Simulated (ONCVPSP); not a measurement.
## Logarithmic derivatives: radium (Ra), ONCV

ONCVPSP 4.0.1 input, shortened (lines: element, Z, core and valence counts, functional; n l f; lmax; l rc ep ncon nbas qcut; lloc lpopt rc5 dvloc0; l nproj debl; icmod fcfact rcfact), PBE, fully relativistic:

```
  Ra 88.00   14    2        4      upf
    1    0    2.00
    2    0    2.00
    2    1    6.00
    3    0    2.00
    3    1    6.00
    3    2   10.00
    4    0    2.00
    4    1    6.00
    4    2   10.00
    4    3   14.00
    5    0    2.00
    5    1    6.00
    5    2   10.00
    6    0    2.00
    6    1    6.00
    7    0    2.00
    2
    0    3.75    0.00    3    6    1.50
    1    2.15    0.00    4    8    4.00
    2    2.15    0.03    4    9    5.00
    2    5    2.15    0.00
    0    1    3.50
    1    1    2.00
    2    0    2.00
    3    2.50    1.15
```

Open shells are filled in proportion to 2j + 1.

In the d channel the program set the typed energies aside and used 0.050 Ha (j = l + 1/2; the other j can differ).

The phase is arctan(r·R′/R) of the radial function R(r), unwrapped; energies in Ha, scanned from -2 to 5 Ha. A pole is an energy at which the radial function vanishes at the test radius. The pseudo phase is shifted by a multiple of π to meet the all-electron one at the reference energy, and phase errors are pseudo minus all-electron; the curves can meet again beyond the range given. Levels narrower than the energy grid can be missing from the lists of poles.

```
channel  radius (bohr)  reference energy (Ha)  poles, all-electron     poles, pseudo  unbroken range about the reference energy with phases within 0.05 rad  phase error 1 Ha above the reference energy (rad)
      s           3.82                  -0.12    -1.26, 0.59, 2.99  0.41, 1.39, 3.59                                                            -1.1 to 0.3                                             -2.749
   p3/2           2.19                  -0.55                 0.87        0.53, 3.32                                                              below 0.5                                             -0.046
   p1/2           2.19                  -0.76                 0.25        0.19, 3.94                                                              below 0.9                                             -0.013
   d5/2           2.19                   0.05                 2.62              2.05                                       not even at the reference energy                                             -0.048
   d3/2           2.19                   0.05                 2.46              2.05                                       not even at the reference energy                                             -0.009
```

Note: ghosts flagged at negative energy: s at -30.9 eV; no localised positive-energy state flagged. A true bound ghost makes a file unfit for plane-wave use.

Phases in the p3/2 channel:

```csv
E (Ha),all-electron,pseudo
-1.98,1.071,1.049
-1.62,0.877,0.843
-1.26,0.417,0.370
-0.90,-0.476,-0.494
-0.54,-1.069,-1.069
-0.18,-1.315,-1.322
0.18,-1.439,-1.464
0.54,-1.518,-1.575
0.90,-1.575,-1.718
1.26,-1.624,-2.217
1.62,-1.672,-4.181
1.98,-1.725,-4.504
2.34,-1.795,-4.601
2.70,-1.901,-4.654
3.06,-2.107,-4.691
3.42,-2.633,-4.720
3.78,-3.643,-4.747
4.14,-4.179,-4.774
4.50,-4.384,-4.802
4.86,-4.486,-4.835
```

Run time: the ONCVPSP run behind this took 5.2 s of wall time on one thread (processor not recorded).
